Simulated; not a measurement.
Exchange energies: the exact (Fock) value of the Kohn-Sham orbitals and density-functional approximations, as 100 (|E| - |E exact|)/|E exact|, negative where the magnitude is too small. Species: Li+ [He]; O4+ [He] 2s2; P [Ne] 3s2 3p3; In3+ [Kr] 4d10. Calculated with a radial shooting solver on a logarithmic mesh with Libxc functionals: non-relativistic Kohn-Sham, exchange-only B88, spin-polarised, spherical densities, point nucleus. Every spin shell is full or empty, so the densities are truly spherical. Functionals are evaluated on that one density, not self-consistently.

| functional | Li+ | O4+ | P | In3+ |
|---|---|---|---|---|
| exact (hartree) | -1.64007 | -5.94637 | -22.5888 | -153.122 |
| LDA | -13.89 | -12.69 | -8.06 | -4.94 |
| PBE | -1.35 | -0.93 | -0.51 | -0.46 |
| RPBE | +0.37 | +0.60 | +0.07 | -0.26 |
| PW86 | +0.51 | +0.75 | +0.57 | -0.22 |
| AM05 | -10.66 | -10.02 | -7.04 | -4.58 |
| SOGGA | -5.98 | -5.35 | -3.55 | -2.33 |
| G96 | +0.17 | -0.11 | +0.08 | +0.32 |
| EV93 | +4.66 | +4.54 | +1.36 | -0.29 |
| revTPSS | +0.32 | +0.31 | -0.41 | -0.93 |
| SCAN | +0.38 | -0.36 | +0.30 | +0.16 |
| MS2 | +0.52 | +0.56 | +0.15 | -0.60 |

Time and hardware: 4 timed runs behind this took 0.11 to 0.28 s of wall time each, on one thread (processor not recorded).
